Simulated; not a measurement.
Q: Db4+, 101 electrons, occupied as [Rn] 5f14 6f1 (not the ground configuration). Calculated with a radial shooting solver on a logarithmic mesh with Libxc functionals: Dirac Kohn-Sham, SOGGA, spin-unpolarised, spherical densities, point nucleus; open shells fill j = l - 1/2 first. Some entries of the table are withheld. Estimate them.

| orbital | occ. | eigenvalue (hartree) | <1/r> (bohr^-1) | <r^2> (bohr^2) |
|---|---|---|---|---|
| 1s1/2 | 2 | -5946.384 | 161.9 | 0.0001743 |
| 2s1/2 | 2 | -1172.916 | 42.30 | 0.002511 |
| 2p1/2 | 2 | -1134.503 | 42.03 | 0.001672 |
| 2p3/2 | 4 | -855.5886 | 26.61 | 0.002826 |
| 3s1/2 | 2 | -309.2376 | 15.01 | 0.01644 |
| 3p1/2 | 2 | -292.0366 | 14.85 | 0.01456 |
| 3p3/2 | 4 | -225.5717 | 10.74 | 0.02057 |
| 3d3/2 | 4 | -200.3206 | (1) | 0.01517 |
| 3d5/2 | 6 | -188.1294 | (2) | 0.01671 |
| 4s1/2 | 2 | -85.95236 | 6.407 | 0.07446 |
| 4p1/2 | 2 | -77.96797 | (3) | 0.07314 |
| 4p3/2 | 4 | -59.53023 | (4) | 0.09809 |
| 4d3/2 | 4 | -47.50223 | 4.702 | 0.09437 |
| 4d5/2 | 6 | -44.34722 | 4.458 | 0.1017 |
| 4f5/2 | 6 | (5) | 4.232 | 0.08964 |
| 4f7/2 | 8 | (6) | 4.141 | 0.09295 |
| 5s1/2 | 2 | -21.85039 | 2.930 | 0.2969 |
| 5p1/2 | 2 | -18.47539 | 2.808 | 0.3136 |
| 5p3/2 | 4 | -13.48337 | 2.263 | 0.4208 |
| 5d3/2 | 4 | -8.69074 | 2.048 | 0.4945 |
| 5d5/2 | 6 | -7.96666 | 1.947 | 0.5364 |
| 6s1/2 | 2 | -4.71457 | 1.242 | 1.358 |
| 6p1/2 | 2 | -3.63893 | 1.122 | 1.619 |
| 6p3/2 | 4 | -2.76050 | 0.9026 | 2.298 |
| 5f5/2 | 6 | -2.55223 | 1.494 | 0.9146 |
| 5f7/2 | 8 | -2.42833 | 1.452 | 0.9661 |
| 6f5/2 | 1 | -0.68367 | 0.3454 | 13.93 |
| 6f7/2 | 0 | -0.67840 | 0.3420 | 14.25 |

A: 
(1) 3d3/2 <1/r> (bohr^-1): 10.65
(2) 3d5/2 <1/r> (bohr^-1): 9.959
(3) 4p1/2 <1/r> (bohr^-1): 6.273
(4) 4p3/2 <1/r> (bohr^-1): 4.871
(5) 4f5/2 eigenvalue (hartree): -28.49999
(6) 4f7/2 eigenvalue (hartree): -27.59898

The run behind this took 0.26 s (wall time) on one thread (processor not recorded).
